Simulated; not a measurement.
The ytterbium ion Yb3+, configuration [Xe] 4f12 5d1 (not the ground configuration).

All-electron calculation, Dirac Kohn-Sham, PBE, spin-unpolarised, spherical densities, point nucleus; open shells are shared between the two j in proportion to 2j + 1. Program: a radial shooting solver on a logarithmic mesh with Libxc functionals.

Energy parts (hartree):
total: -14073.7953
kinetic: 15639.6021
electron-nucleus: -34853.4155
Hartree: 5433.1247
exchange-correlation: -293.1066

Orbitals (lengths in bohr, moments of r in powers of bohr; r(max) is where P^2 peaks):
1s1/2: occ. 2; eigenvalue (hartree) -2249.427; r(max) 0.01236; <r> 0.01966; small-component weight 6.90e-02
2s1/2: occ. 2; eigenvalue (hartree) -382.1706; r(max) 0.07076; <r> 0.08274; small-component weight 1.55e-02
2p1/2: occ. 2; eigenvalue (hartree) -364.5420; r(max) 0.05297; <r> 0.06873; small-component weight 1.55e-02
2p3/2: occ. 4; eigenvalue (hartree) -326.0656; r(max) 0.05939; <r> 0.07623; small-component weight 1.42e-02
3s1/2: occ. 2; eigenvalue (hartree) -87.39977; r(max) 0.1997; <r> 0.2163; small-component weight 5.03e-03
3p1/2: occ. 2; eigenvalue (hartree) -79.63123; r(max) 0.1875; <r> 0.2061; small-component weight 4.97e-03
3p3/2: occ. 4; eigenvalue (hartree) -71.46620; r(max) 0.2008; <r> 0.2201; small-component weight 4.58e-03
3d3/2: occ. 4; eigenvalue (hartree) -58.26243; r(max) 0.1581; <r> 0.1935; small-component weight 4.47e-03
3d5/2: occ. 6; eigenvalue (hartree) -56.47943; r(max) 0.1618; <r> 0.1979; small-component weight 4.36e-03
4s1/2: occ. 2; eigenvalue (hartree) -18.46514; r(max) 0.4552; <r> 0.4869; small-component weight 1.63e-03
4p1/2: occ. 2; eigenvalue (hartree) -15.32037; r(max) 0.4565; <r> 0.4944; small-component weight 1.55e-03
4p3/2: occ. 4; eigenvalue (hartree) -13.46070; r(max) 0.4847; <r> 0.5263; small-component weight 1.40e-03
4d3/2: occ. 4; eigenvalue (hartree) -8.28922; r(max) 0.4850; <r> 0.5500; small-component weight 1.22e-03
4d5/2: occ. 6; eigenvalue (hartree) -7.94855; r(max) 0.4941; <r> 0.5611; small-component weight 1.18e-03
4f5/2: occ. 5.14286; eigenvalue (hartree) -1.63024; r(max) 0.4741; <r> 0.6955; small-component weight 7.74e-04
4f7/2: occ. 6.85714; eigenvalue (hartree) -1.57618; r(max) 0.4791; <r> 0.7067; small-component weight 7.57e-04
5s1/2: occ. 2; eigenvalue (hartree) -3.30886; r(max) 1.053; <r> 1.170; small-component weight 3.51e-04
5p1/2: occ. 2; eigenvalue (hartree) -2.41313; r(max) 1.138; <r> 1.295; small-component weight 2.85e-04
5p3/2: occ. 4; eigenvalue (hartree) -2.15398; r(max) 1.219; <r> 1.391; small-component weight 2.49e-04
5d3/2: occ. 0.4; eigenvalue (hartree) -1.00703; r(max) 1.586; <r> 1.943; small-component weight 1.25e-04
5d5/2: occ. 0.6; eigenvalue (hartree) -0.98331; r(max) 1.623; <r> 1.986; small-component weight 1.20e-04
6s1/2: occ. 0; eigenvalue (hartree) -0.93085; r(max) 2.608; <r> 2.846; small-component weight 6.84e-05
6p1/2: occ. 0; eigenvalue (hartree) -0.72687; r(max) 3.012; <r> 3.282; small-component weight 5.33e-05
6p3/2: occ. 0; eigenvalue (hartree) -0.68610; r(max) 3.190; <r> 3.454; small-component weight 4.94e-05

The highest occupied level is 5d5/2 at -26.757 eV. The density falls to 0.001 e/bohr^3 at r = 3.32 bohr. Summed over all electrons, <r^2> = 34.58 bohr^2, which gives a Langevin (diamagnetic) susceptibility term of -27.4 x 10^-6 cm^3/mol.

The run behind this took 0.27 s on one thread (processor not recorded).
